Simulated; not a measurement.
Np I, 93 electrons, occupied as [Rn] 5f3 6d2 7s2 (not the ground configuration).

All-electron calculation, scalar-relativistic Kohn-Sham, PBE, spin-polarised, spherical densities, point nucleus; open shells are filled with parallel spins first (spin-orbit coupling, left out, can overturn this in heavy ions). Program: a radial shooting solver on a logarithmic mesh with Libxc functionals.

Energy parts (hartree):
total: -28767.2890
kinetic: 34041.5894
electron-nucleus: -72996.4752
Hartree: 10668.5974
exchange-correlation: -481.0007

Orbitals (lengths in bohr, moments of r in powers of bohr):
orbital  occ.  eigenvalue (hartree)      <r>   <1/r>       <r^4>
1s down     1             -4381.783  0.01341   125.5   1.841e-07
1s up       1             -4381.782  0.01341   125.5   1.841e-07
2s up       1             -822.8331  0.05633   29.57  0.00002509
2s down     1             -822.8318  0.05633   29.57  0.00002509
2p up       3             -680.4559  0.05269   24.49  0.00002317
2p down     3             -680.4548  0.05269   24.49  0.00002317
3s up       1             -208.6639   0.1454   10.88   0.0008850
3s down     1             -208.6524   0.1454   10.88   0.0008849
3p up       3             -169.2730   0.1500   9.458    0.001067
3p down     3             -169.2610   0.1500   9.458    0.001067
3d up       5             -135.8130   0.1365   8.764   0.0008249
3d down     5             -135.8032   0.1365   8.764   0.0008248
4s up       1             -53.68749   0.3145   4.750     0.01779
4s down     1             -53.67931   0.3145   4.750     0.01779
4p up       3             -40.83325   0.3394   4.163     0.02490
4p down     3             -40.82642   0.3394   4.163     0.02489
4d up       5             -28.13969   0.3520   3.761     0.03121
4d down     5             -28.13211   0.3520   3.760     0.03118
4f up       7             -14.76004   0.3473   3.418     0.03539
4f down     7             -14.74831   0.3473   3.419     0.03531
5s up       1             -12.16685   0.6527   2.148      0.3168
5s down     1             -12.12682   0.6518   2.152      0.3150
5p up       3              -8.17606   0.7353   1.850      0.5236
5p down     3              -8.12363   0.7340   1.854      0.5200
5d up       5              -4.03035   0.8595   1.540       1.057
5d down     5              -3.96521   0.8575   1.544       1.048
6s up       1              -1.96937    1.421  0.9301       7.244
6s down     1              -1.89188    1.422  0.9287       7.290
6p up       3              -0.98637    1.746  0.7415       17.48
6p down     3              -0.91378    1.753  0.7383       17.94
5f up       3              -0.30177    1.330  0.9994       10.05
5f down     0              -0.22597    1.339  0.9975       11.04
7s up       1              -0.18456    3.777  0.3325       400.2
7s down     1              -0.14938    3.982  0.3145       513.5
6d up       2              -0.13137    2.896  0.4466       185.5
6d down     0              -0.08043    3.148  0.4178       302.3

The highest occupied level is 6d up at -3.575 eV. The configuration is held as typed, so some empty levels lie below it. Spin moment in Bohr magnetons: 5.

Time and hardware: the calculation behind this needed 0.5 s (wall time) on one thread (processor not recorded).
